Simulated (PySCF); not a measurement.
**How methods differ on the ionisation energy of Md(91+)**

Md(91+) [Ne] (1S) → Md(92+) [He] 2s2 2p5 (2P), as a difference of total energies. Computed with PySCF 2.14 in an uncontracted even-tempered set (18 s from 86 bohr⁻², ratio 2.2; 14 p from 110 bohr⁻², ratio 2.2; 5 d from 420 bohr⁻², ratio 2.4; 5 f from 630 bohr⁻², ratio 2.4; 4 g from 950 bohr⁻², ratio 2.4), with scalar relativity by spin-free X2C-1e. Correlated levels: nothing frozen; virtual orbitals above 40 to 60 times the deepest correlated orbital energy dropped. The calculations carry no spin-orbit coupling.

| method | ionisation energy (eV) |
| --- | --- |
| UHF | 32772.7 |
| LDA | 32761.5 |
| PBE | 32765.3 |
| PBE0 | 32767.7 |
| r2SCAN | 32774.8 |
| revPBE | 32764.5 |
| M06 | 32776.6 |
| MP2 (all electrons) | 32774.9 |
| SCS-MP2 (all electrons) | 32774.7 |

Problem. How much does correlation contribute at MP2 (all electrons)?

Solution. 32774.9 − (32772.7) = 2.2 eV, measured against UHF.

A first-order spin-orbit estimate (lowest level to lowest level, LS coupling) adds -1775.7 eV.

For this ion Breit and QED terms and the two-electron picture change, all absent here, outweigh the differences among the correlated methods.

For comparison: 31000 ± 300 eV (theoretical estimate listed by NIST; NIST Atomic Spectra Database, ionization energies).
